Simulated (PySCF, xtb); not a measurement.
## C3HGe−: which of two structures lies lower

We compare I, a singlet given by its coordinates, with II, `C#C[C]#[Ge-]`, a singlet. Both are isolated ions in the gas phase, relaxed with PBE0-D3(BJ)/def2-SVPD.

I (Å):

```yaml
atoms:
  - { symbol: C, position_ang: [0.3558, -0.5282, -0.5428] }
  - { symbol: C, position_ang: [0.0312, 0.8471, -0.3204] }
  - { symbol: C, position_ang: [0.6203, -1.7677, -0.4283] }
  - { symbol: Ge, position_ang: [-0.0207, 0.3749, 1.4331] }
  - { symbol: H, position_ang: [-0.0764, 1.6336, -1.0695] }
```

Close contacts (Å): C1–C2 1.43, C1–C3 1.27, C1–Ge4 2.20, C2–Ge4 1.82, C2–H5 1.09.

II (Å):

```xyz
5

C    -4.0819   -2.7183    0.8161
C    -3.2199   -1.8540    0.5999
C    -2.2753   -0.9070    0.3627
Ge   -1.0707    0.2953    0.0537
H    -4.8259   -3.4646    1.0030
```

Quicker runs give these differences E(II) − E(I): GFN2-xTB −1.017 eV; HF/STO-3G −0.755 eV (at GFN2-xTB geometries); r2SCAN-D4/def2-SVPD −1.243 eV (at GFN2-xTB geometries).

Question: Estimate E(II) − E(I) at the level CCSD(T)/def2-SVPD.

Answer: Calculated at CCSD(T)/def2-SVPD: E(II) − E(I) = −1.186 eV, so structure II lies lower.

The same difference at several levels:

| level | geometry | E(II) − E(I) (eV) | departure from the last row (eV) | job, with rough time for the two |
| --- | --- | --- | --- | --- |
| GFN2-xTB | GFN2-xTB | −1.017 | +0.169 | optimisation |
| HF/STO-3G | GFN2-xTB | −0.755 | +0.430 | single point, 4.7 s |
| r2SCAN-D4/def2-SVPD | GFN2-xTB | −1.243 | −0.058 | single point, 47 s |
| PBE0-D3(BJ)/def2-SVPD | PBE0-D3(BJ)/def2-SVPD | −1.107 | +0.079 | optimisation, 4.1 min |
| HF/def2-SVPD | PBE0-D3(BJ)/def2-SVPD | −0.972 | +0.214 | part of the CCSD(T) run |
| MP2/def2-SVPD | PBE0-D3(BJ)/def2-SVPD | −1.422 | −0.237 | part of the CCSD(T) run |
| CCSD(T)/def2-SVPD | PBE0-D3(BJ)/def2-SVPD | −1.186 |  | single point, 2.3 min |

The levels shown agree on the order. The largest departure from CCSD(T)/def2-SVPD is that of HF/STO-3G, 0.430 eV. A small imaginary or near-zero mode remains, so no thermal terms are given.

The correlated steps freeze 12 core orbitals; the filled d shell of Ge is correlated, in a basis made for valence electrons. Programs: PySCF 2.14.0, xtb 6.7.1; the last row on 2 threads of Intel(R) Xeon(R) Processor @ 2.50GHz (Skylake/Cascade Lake) on a shared host.
